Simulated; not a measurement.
Values are calculated unless marked as measured or tabulated.
Pa2+, configuration [Rn] 5f2 6d1 (the NIST ground configuration). Code: a radial shooting solver on a logarithmic mesh with Libxc functionals. Model: scalar-relativistic Kohn-Sham, r2SCAN, spin-unpolarised, spherical densities, finite nucleus; meta-GGA in the generalised Kohn-Sham scheme; Fermi nuclear charge, rms radius 5.6995 fm; hard spherical wall at 2.5 bohr.

Local quantities along the radius. ELF = 1/(1 + alpha^2) is the electron localisation function; alpha = (tau - tau_W)/tau_unif compares the Pauli kinetic energy density with that of the uniform gas; -r V(r) is the screened charge that the Kohn-Sham potential presents (atomic units); s = |grad rho|/(2 (3 pi^2)^(1/3) rho^(4/3)) is the reduced gradient; 4 pi r^2 rho is in e/bohr. tau is taken from the large components.

| r (bohr) | ELF | alpha | -r V(r) | s | 4 pi r^2 rho |
|---|---|---|---|---|---|
| 0.0009456 | 1.000 | 0.02076 | 90.46 | 0.9568 | 19.34 |
| 0.001231 | 0.999 | 0.02337 | 90.28 | 0.8468 | 27.27 |
| 0.001616 | 0.999 | 0.02726 | 90.03 | 0.7616 | 38.18 |
| 0.002104 | 0.999 | 0.03290 | 89.72 | 0.7027 | 51.79 |
| 0.00274 | 0.998 | 0.04163 | 89.32 | 0.6647 | 68.33 |
| 0.003597 | 0.997 | 0.05646 | 88.78 | 0.6461 | 87.58 |
| 0.004684 | 0.993 | 0.08172 | 88.12 | 0.6472 | 106.4 |
| 0.006148 | 0.983 | 0.1312 | 87.26 | 0.6678 | 122.3 |
| 0.008005 | 0.950 | 0.2296 | 86.20 | 0.7034 | 130.5 |
| 0.01042 | 0.838 | 0.4393 | 84.89 | 0.7396 | 129.1 |
| 0.01368 | 0.572 | 0.8652 | 83.09 | 0.7260 | 120.5 |
| 0.01782 | 0.356 | 1.345 | 81.02 | 0.5832 | 115.2 |
| 0.02338 | 0.384 | 1.267 | 78.50 | 0.3604 | 126.1 |
| 0.03045 | 0.602 | 0.8131 | 75.61 | 0.2809 | 153.6 |
| 0.03965 | 0.741 | 0.5912 | 72.10 | 0.3477 | 176.7 |
| 0.05204 | 0.655 | 0.7250 | 67.80 | 0.4571 | 169.4 |
| 0.06777 | 0.393 | 1.242 | 62.93 | 0.4310 | 144.6 |
| 0.08895 | 0.423 | 1.168 | 57.43 | 0.2237 | 148.1 |
| 0.1158 | 0.677 | 0.6906 | 51.69 | 0.2535 | 170.8 |
| 0.1508 | 0.630 | 0.7662 | 45.30 | 0.4294 | 148.4 |
| 0.198 | 0.306 | 1.506 | 38.29 | 0.3609 | 105.5 |
| 0.2578 | 0.536 | 0.9312 | 31.95 | 0.1512 | 115.3 |
| 0.3383 | 0.715 | 0.6308 | 25.50 | 0.3385 | 115.0 |
| 0.4406 | 0.466 | 1.071 | 19.73 | 0.5474 | 68.25 |
| 0.5737 | 0.356 | 1.346 | 14.98 | 0.3675 | 41.87 |
| 0.753 | 0.639 | 0.7522 | 11.03 | 0.3861 | 35.21 |
| 0.9805 | 0.440 | 1.129 | 7.647 | 0.5360 | 22.51 |
| 1.287 | 0.435 | 1.139 | 5.247 | 0.3748 | 15.43 |
| 1.676 | 0.735 | 0.5998 | 3.919 | 0.5923 | 11.57 |
| 2.182 | 0.461 | 1.081 | 2.697 | 3.236 | 2.442 |

On this mesh the ELF has minima near r = 0.020, 0.078, 0.20, 0.50, 1.1 bohr, which separate the shells, and maxima near 0.040 (0.74), 0.13 (0.71), 0.34 (0.72), 0.75 (0.64), 1.7 (0.74).

Self-consistent cycle (total energy in hartree, residual of the potential): 1: -27170.37754, 2e+01; 2: -27183.60308, 8e+00; 3: -27187.43792, 1e+00; 4: -27187.66869, 1e-01; 5: -27187.68151, 5e-02; 6: -27187.69831, 1e-03; 7: -27187.69841, 2e-04; 8: -27187.69840, 1e-04; 9: -27187.69840, 7e-06.

Run time: the run behind this took 0.18 s of wall time on one thread of Arm Neoverse N1. The host was shared with other jobs, which can slow a run.
